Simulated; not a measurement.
Mt0.375+, configuration [Rn] 5f14 6d7 7s(up 1, down 0.625) (fractional occupations, a model configuration).

Method: scalar-relativistic Kohn-Sham, r2SCAN, spin-polarised, spherical densities, finite nucleus; open shells are filled with parallel spins first (spin-orbit coupling, left out, can overturn this in heavy ions); meta-GGA in the generalised Kohn-Sham scheme; Fermi nuclear charge, rms radius 6.02 fm (estimated from 0.836 A^(1/3) + 0.57 fm); computed with a radial shooting solver on a logarithmic mesh with Libxc functionals.

Energy parts (hartree):
part                        energy
total                  -43594.8120
kinetic                 56391.5855
electron-nucleus      -115003.5897
Hartree                 15664.4847
exchange-correlation     -647.2924

Orbitals (lengths in bohr, moments of r in powers of bohr; <r^-3> diverges for s and p1/2; r(90%) holds 90 % of the orbital's charge):
orbital   occ.  eigenvalue (hartree)  r(90%)  <r^-3>      <r>      <r^2>
1s up        1             -6565.378  0.0196       -  0.01033  0.0001548
1s down      1             -6565.378  0.0196       -  0.01033  0.0001548
2s up        1             -1320.273  0.0685       -  0.04334   0.002258
2s down      1             -1320.268  0.0685       -  0.04334   0.002258
2p up        3             -1011.095  0.0709  101900  0.04306   0.002286
2p down      3             -1011.091  0.0709  101900  0.04306   0.002286
3s up        1             -351.7337   0.166       -   0.1128    0.01463
3s down      1             -351.7330   0.166       -   0.1128    0.01463
3p up        3             -268.7047   0.182   26540   0.1216    0.01720
3p down      3             -268.7038   0.182   26540   0.1216    0.01720
3d up        5             -215.1429   0.173    2419   0.1120    0.01465
3d down      5             -215.1401   0.173    2419   0.1120    0.01465
4s up        1             -99.13176   0.344       -   0.2409    0.06549
4s down      1             -99.12849   0.344       -   0.2409    0.06549
4p up        3             -72.18017   0.386    7619   0.2679    0.08152
4p down      3             -72.17792   0.386    7618   0.2679    0.08152
4d up        5             -51.69066   0.407   652.8   0.2768    0.08803
4d down      5             -51.68748   0.407   652.8   0.2768    0.08802
4f up        7             -32.25739   0.402   152.5   0.2640    0.08043
4f down      7             -32.25401   0.402   152.5   0.2640    0.08043
5s up        1             -24.94525   0.675       -   0.4802     0.2577
5s down      1             -24.93524   0.675       -   0.4802     0.2577
5p up        3             -16.12538   0.780    2094   0.5516     0.3412
5p down      3             -16.11728   0.781    2093   0.5517     0.3413
5d up        5              -8.76139   0.902   157.4   0.6253     0.4430
5d down      5              -8.75455   0.902   157.3   0.6252     0.4428
5f up        7              -1.98374    1.18   25.26   0.7766     0.7077
5f down      7              -1.97006    1.18   25.39   0.7733     0.7003
6s up        1              -4.30231    1.42       -    1.006      1.128
6s down      1              -4.27391    1.41       -    1.000      1.116
6p up        3              -2.04659    1.82   377.6    1.268      1.806
6p down      3              -1.98166    1.80   389.5    1.255      1.768
6d up        5              -0.36900    2.95   14.34    1.927      4.338
6d down      2              -0.28076    3.09   14.17    1.979      4.649
7s up        1              -0.44005    3.74       -    2.575      7.473
7s down  0.625              -0.36088    3.98       -    2.709      8.319

The highest occupied level is 6d down at -7.640 eV. The spin density at the nucleus is 476.7 e/bohr^3 (1s 2.3, 2s -10.0, 3s 6.1, 4s 12.3, 5s 0.3, 6s -141.8, 7s 607.5).

Time and hardware: the run behind this needed 0.4 s on one thread (processor not recorded).
